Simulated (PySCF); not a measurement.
# MP2, SCS-MP2 and SOS-MP2 from spin components

System: CH4O2Si, singlet, geometry from GFN2-xTB. Level: MP2/cc-pVDZ run with PySCF. Sums are taken with unrounded values, so a last digit can differ.

Input for PySCF:
```python
from pyscf import gto, scf, mp

mol = gto.Mole()
mol.atom = '''
    Si    0.53392228   -0.10294441    0.69974242
    O     1.72901175    0.69332939   -0.03723887
    H     1.64976420    1.05709097   -0.92255099
    O    -0.60526763   -0.01574899   -0.49406860
    C    -1.89535238   -0.51551520   -0.50915252
    H    -2.59944965    0.30479073   -0.67462531
    H    -1.99613842   -1.23570162   -1.32614579
    H    -2.14692677   -1.01251024    0.43230314
'''
mol.basis = 'cc-pvdz'
mol.verbose = 4
mol.max_memory = 1800
mol.build()

mf = scf.RHF(mol)
mf.kernel()

pt = mp.MP2(mf, frozen=8)
pt.kernel()
print('E(MP2) = %.10f' % pt.e_tot)
```

It gave an SCF energy of -478.903229 Eh, a same-spin correlation energy of -0.148334 Eh and an opposite-spin one of -0.445108 Eh.

Task: Work out the MP2, SCS-MP2 (6/5 and 1/3) and SOS-MP2 (1.3 and 0) correlation and total energies.

Result: MP2: -0.445108 + (-0.148334) = -0.593442 Eh, total -479.496670 Eh, as the program printed. SCS-MP2: 1.2 × (-0.445108) + (-0.148334)/3 = -0.583574 Eh, total -479.486803 Eh. SOS-MP2: 1.3 × (-0.445108) = -0.578641 Eh, total -479.481869 Eh. Opposite spins carry 75 % of the MP2 correlation; same-spin pairs are already kept apart by exchange.
